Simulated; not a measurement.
All-electron atom: Ho0.5+ in [Xe] 4f11.5 6s1 (fractional occupations, a model configuration). Calculated with a radial shooting solver on a logarithmic mesh with Libxc functionals: scalar-relativistic Kohn-Sham, PBE, spin-unpolarised, spherical densities, finite nucleus; Fermi nuclear charge, rms radius 5.2022 fm.

Unscreened Slater integrals over Kohn-Sham orbitals (cm^-1).

integral    value
F0(4f,4f)  237220
F2(4f,4f)  107820
F4(4f,4f)   66811
F6(4f,4f)   47844
F0(4f,6s)   64394
G3(4f,6s)  2469.6
F0(4f,5p)  152370
F2(4f,5p)   52157
G2(4f,5p)   29561
G4(4f,5p)   22020
F0(4f,5s)  174380
G3(4f,5s)   34156
F0(6s,6s)   49383
F0(6s,5p)   62146
G1(6s,5p)  4451.7
F0(6s,5s)   63068
G0(6s,5s)  2194.6
F0(5p,5p)  128590
F2(5p,5p)   68665
F0(5p,5s)  139250
G1(5p,5s)   91852
F0(5s,5s)  153690

Derived for the open shells (J is the average intra-shell exchange parameter used in DFT+U). 4f: F4/F2 = 0.620, F6/F2 = 0.444, J = (286 F2 + 195 F4 + 250 F6)/6435 = 8675 cm^-1.

Run time: the run behind this took 0.48 s on one thread of Intel Xeon Platinum 8259CL. The host was shared with other jobs, which can slow a run.
